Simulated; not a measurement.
Al(H)2(OH)(MeCN) (C₂H₆AlNO), SMILES CC#N.[OH][AlH2] (of its parts, which are bonded in the computed structure), neutral, multiplicity 1.

Geometry optimised at PBE-D3(BJ)/def2-SVP. The structure was generated by enumeration; whether it is a known compound was not checked.

Two levels are set side by side: PBE/def2-SVPD and CAM-B3LYP/def2-SVPD. Energy differences of separate SCF runs at the same geometry; the states with an electron removed or added have multiplicity 2 and 2. Differences are taken from unrounded values.

```
quantity                           CAM-B3LYP   PBE  PBE minus CAM-B3LYP
---------------------------------  ---------  ----  -------------------
vertical ionisation energy (eV)         9.46  8.89                -0.57
vertical singlet–triplet gap (eV)       5.89  5.05                -0.84
```
